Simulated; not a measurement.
Lr XI, 93 electrons, occupied as [Rn] 5f7.

Method: scalar-relativistic Kohn-Sham, LDA (Slater exchange, Perdew-Wang correlation), spin-polarised, spherical densities, finite nucleus; open shells are filled with parallel spins first (spin-orbit coupling, left out, can overturn this in heavy ions); Fermi nuclear charge, rms radius 5.95 fm (estimated from 0.836 A^(1/3) + 0.57 fm); computed with a radial shooting solver on a logarithmic mesh with Libxc functionals.

Energy parts (eV):
part                       energy
total                 -1018945.66
kinetic                1266383.42
electron-nucleus      -2625557.94
Hartree                 355378.14
exchange-correlation    -15149.28

Orbitals (lengths in bohr, moments of r in powers of bohr):
1s up: occ. 1; eigenvalue (eV) -153824.4; <r^2> 0.0001871; <r> 0.01143; <1/r> 152.9
1s down: occ. 1; eigenvalue (eV) -153824.4; <r^2> 0.0001871; <r> 0.01143; <1/r> 152.9
2s up: occ. 1; eigenvalue (eV) -30252.57; <r^2> 0.002751; <r> 0.04794; <1/r> 36.11
2s down: occ. 1; eigenvalue (eV) -30252.47; <r^2> 0.002751; <r> 0.04794; <1/r> 36.11
2p up: occ. 3; eigenvalue (eV) -24014.50; <r^2> 0.002642; <r> 0.04635; <1/r> 27.98
2p down: occ. 3; eigenvalue (eV) -24014.39; <r^2> 0.002642; <r> 0.04635; <1/r> 27.98
3s up: occ. 1; eigenvalue (eV) -8046.410; <r^2> 0.01770; <r> 0.1242; <1/r> 13.13
3s down: occ. 1; eigenvalue (eV) -8044.898; <r^2> 0.01770; <r> 0.1242; <1/r> 13.13
3p up: occ. 3; eigenvalue (eV) -6357.576; <r^2> 0.02001; <r> 0.1312; <1/r> 10.89
3p down: occ. 3; eigenvalue (eV) -6355.971; <r^2> 0.02001; <r> 0.1312; <1/r> 10.89
3d up: occ. 5; eigenvalue (eV) -5140.502; <r^2> 0.01686; <r> 0.1202; <1/r> 9.950
3d down: occ. 5; eigenvalue (eV) -5139.177; <r^2> 0.01686; <r> 0.1202; <1/r> 9.951
4s up: occ. 1; eigenvalue (eV) -2316.490; <r^2> 0.07980; <r> 0.2659; <1/r> 5.763
4s down: occ. 1; eigenvalue (eV) -2315.388; <r^2> 0.07980; <r> 0.2659; <1/r> 5.762
4p up: occ. 3; eigenvalue (eV) -1767.105; <r^2> 0.09662; <r> 0.2918; <1/r> 4.889
4p down: occ. 3; eigenvalue (eV) -1766.072; <r^2> 0.09658; <r> 0.2917; <1/r> 4.889
4d up: occ. 5; eigenvalue (eV) -1303.575; <r^2> 0.1042; <r> 0.3012; <1/r> 4.403
4d down: occ. 5; eigenvalue (eV) -1302.428; <r^2> 0.1041; <r> 0.3011; <1/r> 4.404
4f up: occ. 7; eigenvalue (eV) -844.3733; <r^2> 0.09696; <r> 0.2893; <1/r> 4.065
4f down: occ. 7; eigenvalue (eV) -842.7979; <r^2> 0.09682; <r> 0.2892; <1/r> 4.065
5s up: occ. 1; eigenvalue (eV) -686.0981; <r^2> 0.3171; <r> 0.5328; <1/r> 2.702
5s down: occ. 1; eigenvalue (eV) -681.6642; <r^2> 0.3159; <r> 0.5317; <1/r> 2.710
5p up: occ. 3; eigenvalue (eV) -505.8943; <r^2> 0.4089; <r> 0.6040; <1/r> 2.287
5p down: occ. 3; eigenvalue (eV) -500.6164; <r^2> 0.4076; <r> 0.6029; <1/r> 2.293
5d up: occ. 5; eigenvalue (eV) -341.4704; <r^2> 0.5277; <r> 0.6833; <1/r> 1.956
5d down: occ. 5; eigenvalue (eV) -335.8046; <r^2> 0.5275; <r> 0.6829; <1/r> 1.959
5f up: occ. 7; eigenvalue (eV) -186.0007; <r^2> 0.7916; <r> 0.8289; <1/r> 1.555
5f down: occ. 0; eigenvalue (eV) -180.5503; <r^2> 0.8044; <r> 0.8346; <1/r> 1.547
6s up: occ. 1; eigenvalue (eV) -232.7889; <r^2> 1.259; <r> 1.065; <1/r> 1.272
6s down: occ. 1; eigenvalue (eV) -228.6824; <r^2> 1.278; <r> 1.073; <1/r> 1.259
6p up: occ. 3; eigenvalue (eV) -179.0964; <r^2> 1.724; <r> 1.247; <1/r> 1.060
6p down: occ. 3; eigenvalue (eV) -176.1675; <r^2> 1.758; <r> 1.259; <1/r> 1.046

The highest occupied level is 6p down at -176.17 eV. The configuration is held as typed, so some empty levels lie below it. For comparison, the ionisation energy in NIST's Atomic Spectra Database is 197 eV (theoretical). In exact Kohn-Sham theory the highest level is minus the ionisation energy, but local and semilocal functionals leave it too shallow, through self-interaction and a potential that decays too fast; potentials with the right tail come closer. Summed over all electrons, <r^2> = 30.37 bohr^2, which gives a Langevin (diamagnetic) susceptibility term of -24 x 10^-6 cm^3/mol. The density falls to 0.001 e/bohr^3 at r = 2.57 bohr. Spin moment in Bohr magnetons: 7. The spin density at the nucleus is -43.0 e/bohr^3 (1s 0.0, 2s -13.6, 3s -54.9, 4s 37.0, 5s -160.3, 6s 148.9).

Time and hardware: the calculation behind this took 0.32 s on one thread (processor not recorded).
